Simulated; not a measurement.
Question: Charge is removed step by step from the 7s1/2 level of neutral neptunium, starting from [Rn] 5f4 6d1 7s2. Code: a radial shooting solver on a logarithmic mesh with Libxc functionals. Model: Dirac Kohn-Sham, BLYP, spin-unpolarised, spherical densities, point nucleus; open shells fill j = l - 1/2 first. At the starting occupation the eigenvalue is -4.106 eV. Estimate the energy to remove one whole electron from this level, the eigenvalue at the end, and how far E(n) bends from a straight line.

Answer: Delta-SCF 6.673 eV; final eigenvalue -9.358 eV; the deviation from the straight line is -0.657 eV at 0.5 electron removed, the largest on the grid computed. Slater's transition state (half an electron removed) gives 6.643 eV. Integrating minus the eigenvalue over the occupation (Janak's theorem) gives 6.673 eV. The mean slope of the eigenvalue, de/dn, is 5.25 eV per electron. Ionisation energy of Np in the NIST Atomic Spectra Database: 6.266 eV (measured).

Beside tabulated values, note that spin-unpolarised runs miss the spin-polarisation part of the exchange energy of open shells.

Time and hardware: 9 timed runs behind this needed 0.21 to 0.23 s of wall time each (median 0.23 s), on one thread of Arm Neoverse V2. The hosts were shared with other jobs, which can slow a run.
